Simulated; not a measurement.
Total energies of C7H10 (`C=CC(C=C)=CC`).

Z-matrix (Å, degrees):
```
C
C 1 1.486
H 1 1.095 2 110.9
H 1 1.089 2 113.1 3 -122.1
H 1 1.096 2 110.3 3 117.4
C 2 1.346 1 127.6 3 122.9
H 2 1.088 1 115.5 3 -58.1
C 6 1.470 2 121.1 1 -1.1
C 6 1.464 2 117.7 1 -180.0
C 8 1.330 6 126.2 2 143.0
H 8 1.087 6 115.9 2 -35.3
C 9 1.331 6 127.9 2 166.1
H 9 1.088 6 114.0 2 -11.2
H 10 1.083 8 122.1 6 0.0
H 10 1.084 8 120.7 6 -178.5
H 12 1.083 9 122.4 6 1.0
H 12 1.083 9 120.4 6 -177.7
```

Charge 0, multiplicity 1. The geometry is a stationary point of PBE0-D4/def2-TZVP. It is one conformer, not always the lowest. Basis def2-TZVPP, the Gaussian-basis code of the program.

RPA on PBE orbitals: Hartree–Fock energy of these orbitals -270.87058 Eh, correlation -1.88853 Eh (frozen core).

```
             functional  energy without D4 (Eh)  D4 term (kJ/mol)
            LDA (SPW92)              -270.23293                 –
                    PBE              -272.42441             -38.1
                 revPBE              -272.71999            -124.7
                   BLYP              -272.66627             -83.7
                 r2SCAN              -272.63040             -10.3
                 B97M-V              -272.81653                 –
                   PBE0              -272.45997             -32.3
                  B3LYP              -272.81560             -60.3
                r2SCANh              -272.61861             -10.8
                r2SCAN0              -272.60235             -11.8
HSE06 (plane-wave form)              -272.44353             -29.9
                  BHLYP              -272.62715             -42.5
              CAM-B3LYP              -272.63922             -32.4
                LC-ωPBE              -272.60215                 –
                ωB97X-V              -272.71869                 –
                ωB97M-V              -272.66301                 –
                 B2PLYP              -272.54664                 –
               PBE-QIDH              -272.41565                 –
```

B3LYP takes the VWN-RPA correlation (the form of Gaussian; ORCA's B3LYP/G). HSE06 is the plane-wave form, built on full-range PBE exchange. The double hybrids freeze the cores in their second-order part.

LC-ωPBE has ω = 0.4 bohr⁻¹.

Wall-clock times of runs on this molecule (17 atoms): PBE0-D4/def2-TZVPP single point, 2.1 s; B97M-V/def2-TZVPP single point, 2.9 s; LC-wPBE/def2-TZVPP single point, 3.4 s; wB97X-V/def2-TZVPP single point, 5.5 s; wB97M-V/def2-TZVPP single point, 8 s; PBE0-D4/def2-TZVP relaxation, 60 s. They ran on one NVIDIA H100 GPU, with 2 threads of AMD EPYC 7R13. The hosts and some GPUs were shared, and the program was a development build.
